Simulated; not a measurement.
Coupled-cluster diagnostics for the cluster Zr2C2.

Geometry of the singlet (PBE0-D4/def2-TZVP):

| atom | x (Å) | y (Å) | z (Å) |
| --- | --- | --- | --- |
| Zr1 | 0.988 | 1.269 | 0.829 |
| Zr2 | -1.105 | -0.115 | 0.792 |
| C3 | 0.512 | -0.150 | -0.633 |
| C4 | -0.396 | -1.004 | -0.989 |

In the def2 sets Zr takes a core potential; there is no spin–orbit coupling. Correlated methods freeze 2 core orbitals; core or outer-core shells of Zr are correlated, in sets that lack core-valence functions. The structure comes from a short search, and lower isomers may exist.

Task: Estimate the CCSD(T) correlation energy, the shares of MP2 and (T), T1 and the reference's ⟨S²⟩ for: charge 0, singlet, own geometry in def2-TZVPP; and the rough time on 4 threads of Arm Neoverse V1 on a shared host.

Result: 
| state | basis | correlation (eV) | MP2 share (%) | (T) share (%) | T1 | ⟨S²⟩ (pure) | wall time | remarks |
| --- | --- | --- | --- | --- | --- | --- | --- | --- |
| charge 0, singlet, own geometry | def2-TZVPP | -29.143 | 99.3 | 7.3 | 0.036 | 0.00 (0.00) | 70 s | restricted SCF unstable |
Customary marks for T1 are 0.02 (closed shells), 0.045 (open shells) and about 0.05 (3d metals). T1 exceeds 0.02 in 1 of 1 rows and 0.045 in 0; the higher it lies, the less the single-reference result can be trusted.
